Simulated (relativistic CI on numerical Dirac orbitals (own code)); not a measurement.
# Level scheme of Po LXXXI

Method of calculation: Dirac-Coulomb-Breit CI, KLI orbitals optimised for each configuration, model QED, unscaled Slater integrals (own radial code, finite nucleus).

Configurations in the expansion (outside the closed core 1s2): 2s², 2s2p, 2p², 2p3s, 2p3p, 2s3s, 2s3p, 2s3d, 2s4s, 2s4p, 2s4d, 2s4f, 3s², 3s3p, 3p². Levels of other configurations are missing.

```csv
No.,Configuration,Term,J,E (10³ cm⁻¹),%,Next component (%),Landé g
1,2s²,¹S,0,0,98,1 2p² ³P,
2,2s2p,³P°,0,1771,100,,
3,2s2p,³P°,1,2078,69,31 ¹P°,1.277
4,2p²,³P,0,4899,67,32 ¹S,
5,2s2p,³P°,2,23256,100,,1.447
6,2s2p,¹P°,1,24125,69,31 ³P°,1.112
7,2p²,³P,1,25958,100,,1.457
8,2p²,¹D,2,26101,66,34 ³P,1.118
9,2p²,³P,2,47579,66,34 ¹D,1.281
10,2p²,¹S,0,48234,68,32 ³P,
11,2s3s,³S,1,119554,100,,1.952
12,2s3s,¹S,0,119902,99,,
13,2s3p,³P°,1,120358,66,33 ¹P°,1.286
14,2s3p,³P°,0,120366,100,,
15,2p3s,³P°,0,121714,100,,
16,2p3s,³P°,1,121738,66,33 ¹P°,1.288
17,2p3p,³D,1,122194,74,22 ¹P,0.617
18,2p3p,³P,0,122749,67,32 ¹S,
19,2s3p,³P°,2,126727,100,,1.468
20,2s3p,¹P°,1,126796,67,33 ³P°,1.155
21,2s3d,³D,1,127033,100,,0.491
22,2s3d,³D,2,127079,66,34 ¹D,1.077
23,2s3d,³D,3,128681,100,,1.306
24,2p3p,³D,2,128698,31,28 2s3d ¹D,1.095
25,2p3p,³P,1,128792,49,30 ³S,1.488
26,2s3d,¹D,2,128937,38,22 ³D,1.083
27,2p3s,³P°,2,143443,100,,1.457
28,2p3s,¹P°,1,143538,67,33 ³P°,1.112
29,2p3p,³P,1,144145,51,29 ³S,1.441
30,2p3p,³D,2,144152,49,34 ¹D,1.126
31,2p3p,³D,3,150360,100,,1.299
32,2p3p,¹P,1,150371,55,38 ³S,1.306
33,2p3p,³P,2,150671,66,34 ¹D,1.295
34,2p3p,¹S,0,150946,67,33 ³P,
35,2s4s,³S,1,160219,100,,1.960
36,2s4s,¹S,0,160346,100,,
37,2s4p,³P°,1,160534,67,33 ¹P°,1.293
38,2s4p,³P°,0,160534,100,,
39,2s4p,³P°,2,163186,100,,1.475
40,2s4p,¹P°,1,163208,67,33 ³P°,1.167
41,2s4d,³D,1,163308,100,,0.501
42,2s4d,³D,2,163326,65,35 ¹D,1.082
43,2s4d,³D,3,164012,100,,1.313
44,2s4d,¹D,2,164068,65,35 ³D,1.057
45,2s4f,³F°,3,164089,59,41 ¹F°,1.028
```

Energies count from the lowest computed level; ° marks odd parity.

The mean weight of the leading LS term, summed over parents, in these 45 levels is 78 %, and that of the leading jj configuration (from the same eigenvectors) 98 %, so the LS labels are nominal.

At this charge energies of transitions that change n are usually good to better than 1 %, and those within a shell (Δn = 0) to a few per cent.

LS names give the leading component of a level, which can be under half, so a name can repeat, a term be missing and a line seem to break the LS rules.

The run behind this took 0.91 s of wall time on one thread (processor not recorded).
